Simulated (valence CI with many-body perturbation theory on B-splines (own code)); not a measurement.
## Which ion has this spectrum?

A relativistic CI+MBPT calculation for an atom or ion with 71 electrons gives these levels (cm⁻¹):

| J | Parity | E | g |
| --- | --- | --- | --- |
| 3/2 | even | 0 | 0.75 |
| 5/2 | even | 209848 | 1.06 |
| 3/2 | even | 222374 | 1.17 |
| 9/2 | even | 235318 | 1.03 |
| 7/2 | even | 235372 | 1.04 |
| 1/2 | even | 235459 | 1.80 |
| 5/2 | even | 290248 | 1.22 |
| 7/2 | even | 440859 | 1.14 |
| 9/2 | even | 453580 | 1.14 |
| 3/2 | even | 462527 | 1.11 |
| 1/2 | even | 469500 | 1.53 |
| 5/2 | even | 470749 | 1.33 |
| 11/2 | even | 476020 | 1.09 |
| 5/2 | even | 494094 | 1.08 |

The energies are calculated, and their last digits are not significant.

Question: Which is it?
A. Sg35+
B. Hs37+
C. Rf33+
D. Lr32+

Answer: A. Sg35+, ground level (5d3/2^3) J=3/2.

The run behind this took 79 s of wall time on one thread of Arm Neoverse V1. The host was shared, so the time is rough.
